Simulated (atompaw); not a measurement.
Scattering properties, PAW (atompaw) potential for Ca (Z = 20)

| Quantity | Value |
| --- | --- |
| Element | Ca (Z = 20) |
| Generator | atompaw 4.2.0.5 |
| Type | PAW |
| Functional | PBE |
| Relativity | scalar-relativistic |
| Frozen core | [Ne] |
| Valence charge | 10 |
| Reference configuration | 3s2 3p6 3d0 4s2 4p0 |
| Partial waves | 3s (bound): rc 1.80 bohr; 4s (bound): rc 1.90 bohr; 3p (bound): rc 2.15 bohr; 4p (bound, empty): rc 2.05 bohr; 3d (bound, empty): rc 3.00 bohr; 3d channel at 3.55 Ry: rc 3.00 bohr |
| Local potential | bessel scheme, radius 2.90 bohr |
| Core correction | smooth core density matched at 2.55 bohr |
| Augmentation charge | besselshape compensation charge, radius 2.90 bohr; PAW radius 3.00 bohr; waves and projectors: custom polynom vanderbiltortho |

The phase is arctan(r·u′/u) with u = r·R(r), unwrapped; energies in Ry, scanned from -5 to 5 Ry. A pole is an energy at which the radial function vanishes at the test radius. The pseudo phase is shifted by a multiple of π to meet the all-electron one at the reference energy, and phase errors are pseudo minus all-electron; the curves can meet again beyond the range given. Levels narrower than the energy grid can be missing from the lists of poles. n/a: not evaluated, since a narrow level or a reset projector energy made the automatic matching unsafe.

For each channel, where are the poles, and over which energies does the pseudopotential scatter like the atom?

| channel | radius (bohr) | reference energy (Ry) | poles, all-electron | poles, pseudo | unbroken range about the reference energy with phases within 0.05 rad | phase error 1 Ry above the reference energy (rad) |
| --- | --- | --- | --- | --- | --- | --- |
| s | 3.02 | -0.28 | 1.72 | 1.74 | n/a | n/a |
| p | 3.02 | -0.10 | -2.01, 2.47 | -2.01, 2.59 | below 3.9 | +0.009 |
| d | 3.02 | -0.14 | 0.15, 3.62 | 0.19, 3.62 | below 0.3 | +0.123 |

Phases in the p channel:

```csv
E (Ry),all-electron,pseudo
-5.00,1.414,1.414
-4.76,1.410,1.410
-4.52,1.405,1.405
-4.28,1.399,1.399
-4.04,1.393,1.393
-3.80,1.386,1.386
-3.56,1.378,1.378
-3.32,1.369,1.369
-3.08,1.357,1.357
-2.84,1.341,1.342
-2.60,1.318,1.319
-2.36,1.268,1.268
-2.12,0.535,0.536
-1.88,-1.720,-1.720
-1.64,-1.789,-1.789
-1.40,-1.827,-1.827
-1.16,-1.863,-1.863
-0.92,-1.904,-1.904
-0.68,-1.957,-1.957
-0.44,-2.032,-2.031
-0.20,-2.148,-2.148
0.04,-2.350,-2.350
0.28,-2.745,-2.743
0.52,-3.404,-3.397
0.76,-3.970,-3.961
1.00,-4.270,-4.261
1.24,-4.430,-4.421
1.48,-4.527,-4.518
1.72,-4.592,-4.583
1.96,-4.640,-4.630
2.20,-4.677,-4.666
2.44,-4.709,-4.696
2.68,-4.737,-4.721
2.92,-4.763,-4.744
3.16,-4.788,-4.766
3.40,-4.815,-4.787
3.64,-4.844,-4.808
3.88,-4.878,-4.830
4.12,-4.920,-4.855
4.36,-4.977,-4.883
4.60,-5.061,-4.917
4.84,-5.201,-4.960
```

The atompaw run behind this took 6.9 s on one thread (processor not recorded).
